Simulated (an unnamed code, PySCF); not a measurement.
System: methoxy(dimethyl)borane, C₃H₉BO, charge 0, multiplicity 1. 
Coordinates optimised at B3LYP-D3(BJ)/def2-TZVP (unnamed code):
```
B
O 1 1.3630
C 2 1.4212 1 122.87
H 3 1.0888 2 107.59 1 -180.00
H 3 1.0924 4 108.98 2 -120.73
H 3 1.0924 4 108.98 5 -118.54
C 1 1.5715 2 116.45 3 180.00
H 7 1.0905 1 113.30 2 0.00
H 7 1.0955 8 108.50 1 122.97
H 7 1.0955 8 108.50 9 114.06
C 1 1.5795 2 121.17 3 0.00
H 11 1.0902 1 112.80 2 180.00
H 11 1.0955 12 107.69 1 -123.19
H 11 1.0955 12 107.69 13 -113.62
```

Dipole moments at this geometry, in debye (magnitudes).

| level | program | dipole (D) |
|---|---|---|
| PBE/def2-TZVPD | unnamed code | 1.32 |
| BLYP/def2-TZVPD | unnamed code | 1.34 |
| revPBE/def2-TZVPD | unnamed code | 1.30 |
| r2SCAN/def2-TZVPD | unnamed code | 1.32 |
| B97M-V/def2-TZVPD | unnamed code | 1.27 |
| B3LYP/def2-TZVPD | unnamed code | 1.37 |
| BHLYP/def2-TZVPD | unnamed code | 1.40 |
| TPSSh/def2-TZVPD | PySCF | ___ |
| r2SCANh/def2-TZVPD | unnamed code | 1.33 |
| r2SCAN0/def2-TZVPD | unnamed code | 1.35 |
| HSE06/def2-TZVPD | unnamed code | 1.35 |
| wB97M-V/def2-TZVPD | unnamed code | 1.38 |
| wB97X-V/def2-TZVPD | unnamed code | 1.39 |
| CCSD(T)/aug-cc-pVDZ | unnamed code | ___ |

**Question.** Fill in the missing entries.

**Answer.** 
- TPSSh/def2-TZVPD, dipole (D): 1.35
- CCSD(T)/aug-cc-pVDZ, dipole (D): 1.40
